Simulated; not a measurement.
Consider the redistribution: `[AlH2][CH2][GaH2]` + `C[SiH](S)N[SiH3]` → `C[SiH]([AlH2])N[SiH3]` + `S[CH2][GaH2]`.

Program: an electronic-structure code. Geometries: PBE0-D4/def2-TZVP. ΔE: electronic, gas phase. CCSD(T)/CBS is the MP2 limit (def2-TZVPP, def2-QZVPP) plus CCSD(T) − MP2 in def2-TZVPP, frozen cores. DFT in def2-TZVPP. For Ga outer-core shells are correlated without core-valence functions, which leaves a few kJ/mol of doubt a bond. Scalar relativity is left out up to krypton. One conformer a species, not always the lowest. Close contacts that the SMILES don't draw, and that count in the energies: H···Al 2.00 Å in `C[SiH]([AlH2])N[SiH3]`; Ga···S 2.62 Å in `S[CH2][GaH2]`.

`[AlH2][CH2][GaH2]`:

Z-matrix (Å, degrees):
```
C
Ga 1 1.957
Al 1 1.939 2 116.4
H 1 1.095 2 107.2 3 -120.7
H 1 1.095 2 107.2 3 120.6
H 2 1.572 1 119.8 3 89.7
H 2 1.572 1 119.8 3 -89.2
H 3 1.589 1 120.0 2 89.2
H 3 1.589 1 120.1 2 -89.6
```

`C[SiH](S)N[SiH3]`:

```xyz
14

C    -0.236    1.316   -1.085
Si   -0.375    0.895    0.722
S    -2.406    0.871    1.407
N     0.399   -0.623    0.972
Si    1.192   -1.646   -0.172
H    -0.706    2.284   -1.275
H    -0.738    0.571   -1.708
H     0.810    1.377   -1.397
H     0.209    1.966    1.571
H    -2.787   -0.120    0.582
H     0.328   -1.002    1.906
H     2.294   -0.932   -0.871
H     0.265   -2.152   -1.222
H     1.750   -2.804    0.572
```

`C[SiH]([AlH2])N[SiH3]`:

```xyz
15

C     0.611   -0.532    2.275
Si   -0.200   -0.796    0.605
Al   -1.866    0.867   -0.142
N     0.985   -0.530   -0.674
Si    0.605    0.447   -2.014
H     0.959    0.498    2.386
H    -0.100   -0.739    3.080
H     1.466   -1.201    2.409
H    -0.641   -2.227    0.574
H    -1.840    2.328    0.493
H    -3.065    0.458   -1.106
H     1.853   -1.047   -0.676
H     0.099   -0.243   -3.228
H     1.690    1.382   -2.408
H    -0.556    1.336   -1.574
```

`S[CH2][GaH2]`:

```xyz
8

S    -0.955    1.080    0.712
C    -0.668   -0.097   -0.674
Ga    1.191   -0.230   -0.025
H    -1.088    0.165    1.687
H    -0.812    0.482   -1.585
H    -1.379   -0.918   -0.634
H     1.468   -1.245    1.135
H     2.242    0.763   -0.617
```

Question: Is it downhill or uphill in electronic energy at CCSD(T)/CBS, and by how much? (Best estimate.)

Answer: Computed: Uphill: ΔE = +1.39 eV.

Question: What do these levels give: PBE-D4, ωB97M-V, PBE, r2SCAN, PBE0, MP2/def2-TZVPP, SCS-MP2/def2-TZVPP, CCSD/def2-TZVPP, HF/def2-QZVPP, MP2/def2-QZVPP, MP2/CBS(def2), CCSD/CBS(def2)? (Best estimate.)

Answer: Computed: PBE-D4 1.14, ωB97M-V 1.43, PBE 1.15, r2SCAN 1.32, PBE0 1.25, MP2/def2-TZVPP 1.50, SCS-MP2/def2-TZVPP 1.49, CCSD/def2-TZVPP 1.43, HF/def2-QZVPP 1.71, MP2/def2-QZVPP 1.51, MP2/CBS(def2) 1.51, CCSD/CBS(def2) 1.44 eV.

Largest T1 diagnostic among the species: 0.013.

From PBE to PBE0 (25 % exact exchange), in def2-TZVPP and without D4, ΔE moves by +0.10 eV. In def2-TZVPP, CCSD(T) changes the Hartree–Fock value by −0.32 eV (the triples alone add −0.05 eV) and MP2 changes it by −0.20 eV.

Wall-clock times of runs on species here (8 to 15 atoms): PBE-D4/def2-TZVPP single point (4 runs), 1.6 to 2.7 s each on 2 threads, plus one NVIDIA H100 GPU for 2 of the runs; PBE0-D4/def2-TZVPP single point (4 runs), 1.9 to 3.3 s each on 2 threads, plus one NVIDIA H100 GPU for 2 of the runs; B97M-V/def2-TZVPP single point (2 runs), 4.9 to 11 s each on 2 threads; MP2/def2-QZVPP single point (4 runs), 3.7 to 20 s each on 2 threads, plus one NVIDIA H100 GPU for 2 of the runs; PBE0-D4/def2-TZVP relaxation (4 runs), 20 to 82 s each on 2 threads, plus one NVIDIA H100 GPU for 2 of the runs; PBE0-D4/def2-TZVP vibrational analysis (2 runs), 72 to 93 s each on 2 threads. They ran on various AMD EPYC, Arm Neoverse and Intel Xeon processors. The hosts and some GPUs were shared with other jobs. The program was a development build.
